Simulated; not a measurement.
Ac+, 88 electrons, occupied as [Rn] 7s2. Method: non-relativistic Kohn-Sham, PBE, spin-polarised, spherical densities, point nucleus; relativity is left out, which matters for an element this heavy; computed with a radial shooting solver on a logarithmic mesh with Libxc functionals.

Radial electron density D(r) = 4 pi r^2 rho(r):

```
   r/bohr * D(r) (the largest magnitude, 164, reaches the edge; | marks zero)
  0.00107 | *
 0.001473 |   *
 0.002029 |     *
 0.002794 |         *
 0.003848 |               *
 0.005299 |                      *
 0.007297 |                              *
  0.01005 |                                    *
  0.01384 |                                      *
  0.01906 |                                   *
  0.02625 |                                    *
  0.03614 |                                             *
  0.04977 |                                                      *
  0.06854 |                                                  *
  0.09439 |                                              *
     0.13 |                                                    *
    0.179 |                                         *
   0.2465 |                                 *
   0.3395 |                                     *
   0.4675 |                    *
   0.6439 |           *
   0.8867 |        *
    1.221 |   *
    1.682 | *
    2.316 |*
    3.189 *
    4.392 *
    6.048 *
    8.329 *
    11.47 *
```

D(r) has 4 maxima, at r = 0.0128, 0.0522, 0.132, 0.318 bohr, and minima at 0.0218, 0.0871, 0.231 bohr, inside which lie 1.92, 11.40, 30.64 electrons.

The run behind this needed 0.46 s on one thread (processor not recorded).
